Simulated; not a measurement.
Input (SVWN5/def2-TZVP):

Input:
```yaml
crystal:
  periodic: [false, false, false]
  atoms:
    - {symbol: C, position_ang: [-0.03474644, -0.01975027, -1.05084796]}
    - {symbol: S, position_ang: [-0.03139027, -0.00932647, 0.50594900]}
    - {symbol: H, position_ang: [0.71072294, 0.26772505, -1.79009618]}
basis:
  gaussian:
    orbitals: def2-TZVP
hamiltonian:
  xc: {name: SVWN5}
magnetization: {spin_polarized: true, initial_magnetization: 1}
relax: {f_tol: 0.003, max_steps: 100}
```

Output:

```
Functional definition: SVWN5
integrals: 0.01 GiB planned
485 factors; their error is unknown
mean field: 0.16 GiB planned
mean field evaluation 1: about -11829.7891 eV, gradient 4.5e1 eV
mean field evaluation 2: about -11786.4217 eV, gradient 8.5e1 eV
mean field evaluation 4: about -11839.5566 eV, gradient 5.8e0 eV
mean field evaluation 8: about -11839.7208 eV, gradient 1.4e-1 eV
mean field evaluation 16: about -11839.7209 eV, gradient 6.4e-5 eV
mean field evaluation 32: about -11839.7138 eV, gradient 6.7e-1 eV
mean field -11839.72085504 eV, -435.1017161717 hartree, gradient 6.4e-5 eV, S^2 0.752502; 5 other end points of the search recorded, 0 dependent functions left out
the calculation of the forces begins
reference -11839.72087930 eV, -435.1017170632 hartree; 12, 11 occupied and 62, 63 virtual orbitals, 485 factors
relax step   1: F+E_penalty+E_count = -11839.72085504 eV  Δ(F+E_penalty+E_count) = +0.000e0 eV  max|allowed force component| = 4.530e-1 eV/Å  Δτ_max = 0.0000 Å  (85 SCF iters, accepted)
these checks for a lower state are left out or cut short: starts, cluster_reference, orbital_swaps, neighbouring_geometries, increment
integrals: 0.01 GiB planned
485 factors; their error is unknown
mean field: 0.15 GiB planned
mean field -11839.72352410 eV, -435.1018142579 hartree, gradient 2.0e-5 eV, S^2 0.752483; 0 other end points of the search recorded, 0 dependent functions left out
the calculation of the forces begins
reference -11839.72354841 eV, -435.1018151511 hartree; 12, 11 occupied and 62, 63 virtual orbitals, 485 factors
relax step   2: F+E_penalty+E_count = -11839.72352410 eV  Δ(F+E_penalty+E_count) = -2.669e-3 eV  max|allowed force component| = 1.594e-1 eV/Å  Δτ_max = 0.0047 Å  (32 SCF iters, accepted)
these checks for a lower state are left out or cut short: starts, cluster_reference, orbital_swaps, neighbouring_geometries, increment
integrals: 0.01 GiB planned
485 factors; their error is unknown
mean field: 0.16 GiB planned
mean field -11839.72390258 eV, -435.1018281668 hartree, gradient 2.0e-5 eV, S^2 0.752467; 0 other end points of the search recorded, 0 dependent functions left out
the calculation of the forces begins
reference -11839.72392691 eV, -435.1018290609 hartree; 12, 11 occupied and 62, 63 virtual orbitals, 485 factors
relax step   3: F+E_penalty+E_count = -11839.72390258 eV  Δ(F+E_penalty+E_count) = -3.785e-4 eV  max|allowed force component| = 1.475e-2 eV/Å  Δτ_max = 0.0025 Å  (33 SCF iters, accepted)
these checks for a lower state are left out or cut short: starts, cluster_reference, orbital_swaps, neighbouring_geometries, increment
integrals: 0.01 GiB planned
485 factors; their error is unknown
mean field: 0.16 GiB planned
mean field -11839.72392054 eV, -435.1018288267 hartree, gradient 1.9e-5 eV, S^2 0.752464; 0 other end points of the search recorded, 0 dependent functions left out
the calculation of the forces begins
reference -11839.72394487 eV, -435.1018297208 hartree; 12, 11 occupied and 62, 63 virtual orbitals, 485 factors
relax step   4: F+E_penalty+E_count = -11839.72392054 eV  Δ(F+E_penalty+E_count) = -1.796e-5 eV  max|allowed force component| = 1.454e-2 eV/Å  Δτ_max = 0.0007 Å  (24 SCF iters, accepted)
these checks for a lower state are left out or cut short: starts, cluster_reference, orbital_swaps, neighbouring_geometries, increment
integrals: 0.01 GiB planned
485 factors; their error is unknown
mean field: 0.16 GiB planned
mean field evaluation 64: about -11839.7239 eV, gradient 1.4e-3 eV
mean field -11839.72393565 eV, -435.1018293822 hartree, gradient 2.0e-5 eV, S^2 0.752464; 0 other end points of the search recorded, 0 dependent functions left out
the calculation of the forces begins
reference -11839.72395999 eV, -435.1018302764 hartree; 12, 11 occupied and 62, 63 virtual orbitals, 485 factors
relax step   5: F+E_penalty+E_count = -11839.72393565 eV  Δ(F+E_penalty+E_count) = -1.511e-5 eV  max|allowed force component| = 1.640e-2 eV/Å  Δτ_max = 0.0019 Å  (33 SCF iters, accepted)
these checks for a lower state are left out or cut short: starts, cluster_reference, orbital_swaps, neighbouring_geometries, increment
integrals: 0.01 GiB planned
485 factors; their error is unknown
mean field: 0.16 GiB planned
mean field -11839.72393913 eV, -435.1018295098 hartree, gradient 5.8e-5 eV, S^2 0.752462; 0 other end points of the search recorded, 0 dependent functions left out
the calculation of the forces begins
reference -11839.72396346 eV, -435.1018304040 hartree; 12, 11 occupied and 62, 63 virtual orbitals, 485 factors
relax step   6: F+E_penalty+E_count = -11839.72393913 eV  Δ(F+E_penalty+E_count) = -3.472e-6 eV  max|allowed force component| = 5.479e-5 eV/Å  Δτ_max = 0.0003 Å  (22 SCF iters, accepted)
integrals: 0.01 GiB planned
485 factors; their error is unknown
mean field: 0.16 GiB planned
mean field evaluation 96: about -11838.7695 eV, gradient 7.7e-4 eV
mean field -11839.72393913 eV, -435.1018295098 hartree, gradient 5.8e-5 eV, S^2 0.752462; 6 other end points of the search recorded, 0 dependent functions left out
the calculation of the forces begins
reference -11839.72396346 eV, -435.1018304040 hartree; 12, 11 occupied and 62, 63 virtual orbitals, 485 factors
Total energy: -11839.72396346 eV, -435.1018304040 hartree
Atom 0 at    -0.041715    -0.022462    -1.048112 Å, force     0.000009     0.000004     0.000015 eV/Å
Atom 1 at    -0.029838    -0.008722     0.505376 Å, force     0.000011     0.000004    -0.000055 eV/Å
Atom 2 at     0.716139     0.269832    -1.792259 Å, force    -0.000020    -0.000008     0.000040 eV/Å
Dipole moment:     0.196357     0.076623    -0.040556 e Å
```
